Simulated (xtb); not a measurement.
xtb input (GFN2-xTB) for CsBr in the triplet state (the ground state is the ionic closed-shell singlet):

```bash
xtb mol.xyz --gfn 2 --ohess tight --chrg 0 --uhf 2
```
mol.xyz:
```
2

Cs    -0.99033592    -0.68750267    -0.90128940
Br     1.02295718     0.70386843     0.88560027
```

Output:

```
-----------------------------------------------------------
     |                   =====================                   |
     |                           x T B                           |
     |                   =====================                   |
     |                         S. Grimme                         |
     |          Mulliken Center for Theoretical Chemistry        |
     |                    University of Bonn                     |
      -----------------------------------------------------------

   xtb is free software: you can redistribute it and/or modify it under
   the terms of the GNU Lesser General Public License as published by
   the Free Software Foundation, either version 3 of the License, or
   (at your option) any later version.

   xtb is distributed in the hope that it will be useful,
   but WITHOUT ANY WARRANTY; without even the implied warranty of
   MERCHANTABILITY or FITNESS FOR A PARTICULAR PURPOSE.  See the
   GNU Lesser General Public License for more details.

   Cite this work as:
   * C. Bannwarth, E. Caldeweyher, S. Ehlert, A. Hansen, P. Pracht,
     J. Seibert, S. Spicher, S. Grimme, WIREs Comput. Mol. Sci., 2020, 11,
     e01493. DOI: 10.1002/wcms.1493

   for GFN2-xTB:
   * C. Bannwarth, S. Ehlert and S. Grimme., J. Chem. Theory Comput., 2019,
     15, 1652-1671. DOI: 10.1021/acs.jctc.8b01176
   for GFN1-xTB:
   * S. Grimme, C. Bannwarth, P. Shushkov, J. Chem. Theory Comput., 2017,
     13, 1989-2009. DOI: 10.1021/acs.jctc.7b00118
   for GFN0-xTB:
   * P. Pracht, E. Caldeweyher, S. Ehlert, S. Grimme, ChemRxiv, 2019, preprint.
     DOI: 10.26434/chemrxiv.8326202.v1
   for GFN-FF:
   * S. Spicher and S. Grimme, Angew. Chem. Int. Ed., 2020, 59, 15665-15673.
     DOI: 10.1002/anie.202004239

   for ALPB and GBSA implicit solvation:
   * S. Ehlert, M. Stahn, S. Spicher, S. Grimme, J. Chem. Theory Comput.,
     2021, 17, 4250-4261. DOI: 10.1021/acs.jctc.1c00471

   for ddCOSMO and CPCM-X implicit solvation:
   * M. Stahn, S. Ehlert, S. Grimme, J. Phys. Chem. A,
     2023, XX, XXXX-XXXX. DOI: 10.1021/acs.jpca.3c04382

   for DFT-D4:
   * E. Caldeweyher, C. Bannwarth and S. Grimme, J. Chem. Phys., 2017,
     147, 034112. DOI: 10.1063/1.4993215
   * E. Caldeweyher, S. Ehlert, A. Hansen, H. Neugebauer, S. Spicher,
     C. Bannwarth and S. Grimme, J. Chem. Phys., 2019, 150, 154122.
     DOI: 10.1063/1.5090222
   * E. Caldeweyher, J.-M. Mewes, S. Ehlert and S. Grimme, Phys. Chem. Chem. Phys.
     2020, 22, 8499-8512. DOI: 10.1039/D0CP00502A

   for sTDA-xTB:
   * S. Grimme and C. Bannwarth, J. Chem. Phys., 2016, 145, 054103.
     DOI: 10.1063/1.4959605

   in the mass-spec context:
   * V. Asgeirsson, C. Bauer and S. Grimme, Chem. Sci., 2017, 8, 4879.
[...]

Wiberg/Mayer (AO) data.
largest (>0.10) Wiberg bond orders for each atom

 ---------------------------------------------------------------------------
     #   Z sym  total        # sym  WBO       # sym  WBO       # sym  WBO
 ---------------------------------------------------------------------------
     1  55 Cs   0.000
     2  35 Br   0.000
 ---------------------------------------------------------------------------

molecular dipole:
                 x           y           z       tot (Debye)
 q only:        0.015       0.010       0.013
   full:        0.148       0.102       0.132       0.567
molecular quadrupole (traceless):
                xx          xy          yy          xz          yz          zz
 q only:        0.001       0.001       0.000       0.000       0.000      -0.001
  q+dip:       -0.368      -1.057       0.428      -1.365      -0.945      -0.060
   full:       -0.366      -1.050       0.426      -1.357      -0.939      -0.060

           -------------------------------------------------
Molecule has the following symmetry elements: (Cinf) (sigma)
It seems to be the Cinfv point group
          |                Geometry Summary                 |
           -------------------------------------------------

      molecular mass/u    :      212.8089797
   center of mass at/Å    :       -0.4604400      -0.3212919      -0.4309775
  moments of inertia/u·Å² :        0.0000000E+00   0.1656863E+04   0.1656863E+04
rotational constants/cm⁻¹ :             Infinity   0.1017443E-01   0.1017443E-01

           -------------------------------------------------
          |               Frequency Printout                |
           -------------------------------------------------
 vibrational frequencies (cm⁻¹)
eigval :        0.00     0.00     0.00     0.00     0.00    19.69
 reduced masses (amu)
   1: 99.80   2: 99.80   3:113.00   4:113.00   5:113.00   6: 99.80
 IR intensities (km·mol⁻¹)
   1:  0.01   2:  0.01   3:  0.00   4:  0.00   5:  0.00   6:  0.61
 Raman intensities (Ä⁴*amu⁻¹)
   1:  0.00   2:  0.00   3:  0.00   4:  0.00   5:  0.00   6:  0.00
 output can be read by thermo (or use thermo option).
 writing <g98.out> molden fake output.
 recommended (thermochemical) frequency scaling factor: 1.0
           -------------------------------------------------
          |             Thermodynamic Functions             |
           -------------------------------------------------

cin symmetry found (for desy threshold:  0.10E+00) used in thermo

          ...................................................
          :                      SETUP                      :
          :.................................................:
          :  # frequencies                           1      :
          :  # imaginary freq.                       0      :
          :  linear?                              true      :
          :  only rotor calc.                    false      :
          :  symmetry                              cin      :
          :  rotational number                       1      :
          :  scaling factor                  1.0000000      :
          :  rotor cutoff                   50.0000000 cm⁻¹ :
          :  imag. cutoff                  -20.0000000 cm⁻¹ :
          :.................................................:

    mode    ω/cm⁻¹     T·S(HO)/kcal·mol⁻¹    T·S(FR)/kcal·mol⁻¹   T·S(vib)
   ------------------------------------------------------------------------
       1     19.69    -1.98717 (  2.35%)    -1.33236 ( 97.65%)    -1.34774
   ------------------------------------------------------------------------

   temp. (K)  partition function   enthalpy   heat capacity  entropy
                                   cal/mol     cal/K/mol   cal/K/mol   J/K/mol
 298.15  VIB   11.0                  564.795      1.017      4.520
         ROT  0.204E+05              592.502      1.987     21.704
         INT  0.225E+06             1157.297      3.004     26.225
         TR   0.300E+28             1481.254      4.968     41.950
         TOT                        2638.5506     7.9724    68.1748   285.2435

       T/K    H(0)-H(T)+PV         H(T)/Eh          T*S/Eh         G(T)/Eh
   ------------------------------------------------------------------------
    298.15    0.420480E-02    0.424966E-02    0.323921E-01   -0.281424E-01
   ------------------------------------------------------------------------

         :::::::::::::::::::::::::::::::::::::::::::::::::::::
         ::                  THERMODYNAMIC                  ::
         :::::::::::::::::::::::::::::::::::::::::::::::::::::
         :: total free energy          -4.226163908487 Eh   ::
         ::.................................................::
         :: total energy               -4.198021506226 Eh   ::
         :: zero point energy           0.000044862212 Eh   ::
         :: G(RRHO) w/o ZPVE           -0.028187264474 Eh   ::
         :: G(RRHO) contrib.           -0.028142402262 Eh   ::
         :::::::::::::::::::::::::::::::::::::::::::::::::::::

optimized geometry written to: xtbopt.xyz

           -------------------------------------------------
          | TOTAL ENERGY               -4.198021506226 Eh   |
Note: The following floating-point exceptions are signalling: IEEE_DIVIDE_BY_ZERO IEEE_UNDERFLOW_FLAG IEEE_DENORMAL
normal termination of xtb
          | TOTAL ENTHALPY             -4.193771845998 Eh   |
          | TOTAL FREE ENERGY          -4.226163908487 Eh   |
          | GRADIENT NORM               0.000067227512 Eh/α |
          | HOMO-LUMO GAP               2.649138308156 eV   |
           -------------------------------------------------

------------------------------------------------------------------------
------------------------------------------------------------------------
 total:
 SCF:
 ANC optimizer:
 analytical hessian:
```

In the triplet the optimisation pulls the molecule apart into nearly neutral Cs and Br atoms (bond order 0.000). The frequency, dipole and thermochemistry belong to this loose atom pair, not to ground-state CsBr.
